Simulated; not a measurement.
A set of 12 reactions (bond dissociation), with CCSD(T)/CBS values in kJ/mol:

```
                                              reaction     ΔE
           `[SiH3][O][SnH3]` → H• + `[SiH3][O][SnH2]`•  337.5
        `[CH3][Ga]([F])[SeH]` → F• + `[CH3][Ga][SeH]`•  566.4
            `[CH3][InH][Br]` → `[CH3]`• + `[Br][InH]`•  288.0
    `O=C=[N][GeH]([F])[Cl]` → F• + `O=C=[N][GeH][Cl]`•  552.4
              `N[SiH](O)CBr` → `[CH2]Br`• + `N[SiH]O`•  400.2
      `O[SiH2][SnH2][Cl]` → `O[SiH2]`• + `[Cl][SnH2]`•  301.0
        `[OH][SnH]([OH])[Br]` → Br• + `[OH][SnH][OH]`•  368.8
`C[O][Ge]([F])([SH])[Cl]` → Cl• + `C[O][Ge]([F])[SH]`•  418.6
                    `C[NH][GeH3]` → H• + `C[N][GeH3]`•  458.6
                `CC(C)O[SiH]` → `CC(C)[O]`• + `[SiH]`•  485.1
                   `C=C[SiH2]O` → H• + `C=C[SiH2][O]`•  529.1
     `[CH3][AlH][CH2]S` → `[CH2][AlH][CH3]`• + `[SH]`•  327.1
```

Isolated molecules relaxed with PBE0-D4/def2-TZVP; ΔE leaves out vibrations. CCSD(T)/CBS adds triple-zeta CCSD(T) − MP2 to the extrapolated MP2 energy (def2 sets, frozen cores). This one scheme is used for every species, atoms too. Functionals use def2-TZVPP. B3LYP here is the variant with VWN-RPA as its local correlation; programs differ in this. Open shells (•) are unrestricted, without spin–orbit coupling. Spin–orbit coupling would lower the free atoms: a little for Cl, F; clearly for Br. def2 core potentials past Kr. Bonds to Br, Ga, Ge, In, Se, Sn are less sure, by a few kJ/mol each and by 10 to 20 or more in all where they break to atoms, as the def2 sets lack core-valence functions. Scalar relativity is left out up to krypton. Each species was taken in one conformer, which may not be the lowest. Close contacts that the SMILES don't draw, and that count in the energies: S···Al 2.50 Å in `[CH3][AlH][CH2]S`.

Give the mean, mean absolute and largest difference (level minus CCSD(T)/CBS, kJ/mol) for: PBE-D4, r2SCAN-D4, B3LYP-D4, ωB97X-V, ωB97M-V, B2PLYP, r2SCAN, MP2/def2-TZVPP, CCSD(T)/def2-TZVPP, MP2/def2-QZVPP, SCS-MP2/def2-QZVPP, HF/CBS(def2), MP2/CBS(def2), CCSD/CBS(def2). (Best estimate.)

Computed: 
| level | mean | mean absolute | largest |
| --- | --- | --- | --- |
| PBE-D4 | -22.3 | 24.7 | -34.2 |
| r2SCAN-D4 | -28.4 | 28.4 | -38.8 |
| B3LYP-D4 | -29.1 | 29.1 | -41.4 |
| ωB97X-V | -9.0 | 9.0 | -19.5 |
| ωB97M-V | -10.4 | 11.1 | -25.9 |
| B2PLYP | -23.3 | 23.3 | -34.6 |
| r2SCAN | -29.9 | 29.9 | -41.8 |
| MP2/def2-TZVPP | 6.4 | 11.4 | 27.4 |
| CCSD(T)/def2-TZVPP | -14.0 | 14.0 | -23.1 |
| MP2/def2-QZVPP | 14.5 | 16.7 | 38.3 |
| SCS-MP2/def2-QZVPP | 7.2 | 8.4 | 23.2 |
| HF/CBS(def2) | -131.4 | 131.4 | -171.7 |
| MP2/CBS(def2) | 20.4 | 22.1 | 45.1 |
| CCSD/CBS(def2) | -8.6 | 8.6 | -17.5 |

The largest T1 diagnostic in the set is 0.034, for `[SiH]`• (customary mark 0.045).

CCSD(T)/CBS is a level of theory with its own doubt, and the functionals carry their triple-zeta basis error, so these figures describe this set and don't rank the functionals.

Wall-clock times of runs on species here (2 to 13 atoms): PBE-D4/def2-TZVPP single point (29 runs), 0.45 to 6.5 s each on 2 to 4 threads, plus one NVIDIA H100 GPU for one of the runs; B3LYP-D4/def2-TZVPP single point (29 runs), 0.45 to 14 s each on 2 to 4 threads, plus one NVIDIA H100 GPU for one of the runs; CCSD(T)/def2-QZVPP single point (5 runs), 5.5 to 11 s each on 2 threads, plus one NVIDIA H100 GPU for 2 of the runs; wB97M-V/def2-TZVPP single point (29 runs), 1.4 to 34 s each on 2 to 4 threads, plus one NVIDIA H100 GPU for one of the runs; PBE0-D4/def2-TZVP relaxation (29 runs), 1.4 s to 1.7 min each on 2 to 4 threads, plus one NVIDIA H100 GPU for 5 of the runs; PBE0-D4/def2-TZVP vibrational analysis (25 runs), 3.1 s to 4 min each on 2 to 4 threads, plus one NVIDIA H100 GPU for 2 of the runs. They ran on AMD EPYC 7R13 or Arm Neoverse V1 (where recorded). Some hosts and some GPUs were shared with other jobs. The program was a development build.
